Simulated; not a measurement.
Reactions of C₂H₈NSb (`[CH3][SbH][CH2]N`).

Computed with an electronic-structure code on PBE0-D4/def2-TZVP structures; ΔE is electronic, products minus reactants. CBS: MP2 limit from def2 TZ/QZ plus the TZ coupled-cluster correction, frozen cores. This one scheme is used for every species. DFT in def2-TZVPP. def2 core potentials past Kr. For Sb outer-core shells are correlated without core-valence functions, which leaves a few kJ/mol of doubt a bond. Each species was taken in one conformer, which may not be the lowest.

```
                                             reaction  PBE-D4 (kcal/mol)  r2SCAN-D4 (kcal/mol)  MP2/CBS(def2) (kcal/mol)  PBE0-D4 (kcal/mol)
                `[CH3][SbH][CH2]N` → `C[CH](N)[SbH2]`                3.7                   3.7                       5.0                 3.4
   `[CH3][SbH][CH2]N` + `PS` → `NCSP` + `[CH3][SbH2]`               -0.7                  -0.8                       1.6                -1.0
`[CH3][SbH][CH2]N` + CH₄ → `[CH3][SbH][CH3]` + CH₃NH₂                2.5                   2.0                       1.1                 1.2
  `[CH3][SbH][CH2]N` + H₂S → `[CH3][SbH][CH2]S` + NH₃               -7.3                  -7.4                     -10.5                -7.8
 `[CH3][SbH][CH2]N` + H₂S → `[CH3][SbH][SH]` + CH₃NH₂              -17.4                 -18.0                     -17.9               -18.5
`[CH3][SbH][CH2]N` + NH₃ → `[CH3][SbH][NH2]` + CH₃NH₂               -0.5                  -1.6                      -1.1                -1.2
```

**Question.** Give the CCSD(T)/CBS values in the same order. (Estimate.)

**Answer.** The program gave: 4.3, 1.2, 0.7, -8.9, -17.6, -1.7 kcal/mol.

Largest T1 diagnostic: 0.013, for `[CH3][SbH2]`.

Wall times of runs on species here (3 to 12 atoms): PBE-D4/def2-TZVPP single point (13 runs), 0.2 to 3.8 s each; r2SCAN-D4/def2-TZVPP single point (13 runs), 0.45 to 7.5 s each; PBE0-D4/def2-TZVP relaxation (13 runs), 0.6 to 50 s each; CCSD(T)/def2-TZVPP single point (13 runs), 0.3 s to 4.7 min each. They ran on 2 to 4 threads of various AMD EPYC and Arm Neoverse processors (where recorded). Some hosts were shared with other jobs. The program was a development build.
